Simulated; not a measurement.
Question: All-electron atom: the plutonium ion Pu+ in [Rn] 5f6 7s0.5 7p0.5 (fractional occupations, a model configuration). Calculated with a radial shooting solver on a logarithmic mesh with Libxc functionals: scalar-relativistic Kohn-Sham, SCAN, spin-polarised, spherical densities, finite nucleus; open shells are filled with parallel spins first (spin-orbit coupling, left out, can overturn this in heavy ions); meta-GGA in the generalised Kohn-Sham scheme; Fermi nuclear charge, rms radius 5.8948 fm. Some entries of the table are withheld. Estimate them.

orbital,occ.,eigenvalue (eV),<r^2> (bohr^2),r(max) (bohr)
1s up,1,-122311.5,0.0002464,0.007815
1s down,1,-122311.5,0.0002464,0.007815
2s up,1,-23101.01,0.003667,0.04669
2s down,1,-23100.97,0.003667,0.04669
2p up,3,-19054.84,0.003316,0.04015
2p down,3,-19054.80,0.003316,0.04015
3s up,1,-5893.605,0.02347,0.1323
3s down,1,-5893.081,0.02346,0.1323
3p up,3,-4771.714,0.02538,0.1355
3p down,3,-4771.119,0.02538,0.1355
3d up,5,-3824.840,0.02121,0.1111
3d down,5,-3824.312,0.02121,0.1111
4s up,1,-1532.793,0.1078,0.2944
4s down,1,-1532.352,0.1078,0.2945
4p up,3,-1165.256,0.1264,0.3154
4p down,3,-1164.848,0.1263,0.3154
4d up,5,-803.9130,0.1377,0.3184
4d down,5,-803.4139,0.1377,0.3184
4f up,7,-426.4313,0.1355,0.2759
4f down,7,-425.6479,0.1354,0.2760
5s up,1,-348.1194,0.4584,0.6091
5s down,1,-346.4569,0.4575,0.6088
5p up,3,-233.8663,0.5827,0.6783
5p down,3,-231.6456,0.5818,0.6764
5d up,5,-115.1527,0.8063,0.7625
5d down,5,-112.1182,0.8071,0.7593
6s up,1,-56.6500,2.267,1.297
6s down,1,-54.9660,2.320,1.299
6p up,3,-30.3719,(1),1.559
6p down,3,-28.5203,(2),1.564
5f up,6,-9.8579,2.414,0.9976
7s up,0.5,-9.8435,15.78,3.288
7p up,0.5,-5.7145,27.90,4.457

Answer: 
(1) 6p up <r^2> (bohr^2): 3.543
(2) 6p down <r^2> (bohr^2): 3.569

Timing: the calculation behind this took 0.57 s on one thread (processor not recorded).
